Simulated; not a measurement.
The numbers below are computed, except where a source is named.
Ionisation ladder of praseodymium, from Pr XLV to Pr LIX. Each ion is in the ground configuration listed by NIST, and IE = E(next ion) - E(this ion), with E = 0 for the bare nucleus. Code: a radial shooting solver on a logarithmic mesh with Libxc functionals. Model: scalar-relativistic Kohn-Sham, PBE, spin-unpolarised, spherical densities, point nucleus.

\begin{tabular}{lrrrrrrrrr}
species & configuration & E (hartree) & IE, Delta-SCF (eV) & -e(HOMO) (eV) & HOMO & <r> HOMO (bohr) & IE, NIST (eV) & kind & error (eV) \\ \hline
Pr XLV & [Ne] 3s2 3p3 & -7441.6073 & 3555.8 & 3509.1 & 3p & 0.240 & 3512 & theory & +43.8 \\
Pr XLVI & [Ne] 3s2 3p2 & -7310.9340 & 3651.7 & 3604.9 & 3p & 0.239 & 3729 & theory & -77.3 \\
Pr XLVII & [Ne] 3s2 3p1 & -7176.7352 & 3747.7 & 3700.8 & 3p & 0.237 & 3832 & theory & -84.3 \\
Pr XLVIII & [Ne] 3s2 & -7039.0091 & 4046.6 & 4001.6 & 3s & 0.243 & 4030 & theory & +16.6 \\
Pr XLIX & [Ne] 3s1 & -6890.2977 & 4138.7 & 4093.3 & 3s & 0.242 & 4130 & theory & +8.7 \\
Pr L & [Ne] & -6738.2042 & 9546.9 & 9418.6 & 2p & 0.0885 & 9378 & theory & +168.9 \\
Pr LI & [He] 2s2 2p5 & -6387.3623 & 9811.8 & 9682.2 & 2p & 0.0879 & 9632 & theory & +179.8 \\
Pr LII & [He] 2s2 2p4 & -6026.7863 & 10078.6 & 9947.9 & 2p & 0.0872 & 9913 & theory & +165.6 \\
Pr LIII & [He] 2s2 2p3 & -5656.4047 & 10347.0 & 10215.4 & 2p & 0.0866 & 10175 & theory & +172.0 \\
Pr LIV & [He] 2s2 2p2 & -5276.1589 & 10616.5 & 10484.3 & 2p & 0.0859 & 10959 & theory & -342.5 \\
Pr LV & [He] 2s2 2p1 & -4886.0094 & 10886.3 & 10753.8 & 2p & 0.0853 & 11262 & theory & -375.7 \\
Pr LVI & [He] 2s2 & -4485.9452 & 11681.9 & 11569.8 & 2s & 0.0978 & 11641 & theory & +40.9 \\
Pr LVII & [He] 2s1 & -4056.6436 & 11903.8 & 11795.7 & 2s & 0.0974 & 11895.9 & theory & +7.9 \\
Pr LVIII & [He] & -3619.1864 & 48793 & 48312 & 1s & 0.0240 & 48571.7 & theory & +221.1 \\
Pr LIX & 1s1 & -1826.0854 & 49690 & 49266 & 1s & 0.0238 & 49722.4 & theory & -32.1 \\
\end{tabular}

Reference values: NIST Atomic Spectra Database (exp. = measured, semi-emp. = semi-empirical, theory = theoretical value adopted there). The ionisation energy per charge of the ion left behind rises most, in proportion, at Pr LVIII ([He]), from 208.84 to 841.25 eV. Spin polarisation and multiplet splitting are left out, so open shells lie too high by an amount that depends on their filling. Spin-orbit splitting is averaged out at the scalar-relativistic level. Nuclear size, the Breit interaction and QED, all absent here, shift the 1s and 2s values of heavy ions.

Beside tabulated values, note that spin-unpolarised runs miss the spin-polarisation part of the exchange energy of open shells.

Run times: 15 timed runs behind this took 0.03 to 0.08 s of wall time each (median 0.05 s), on one thread (processor not recorded).
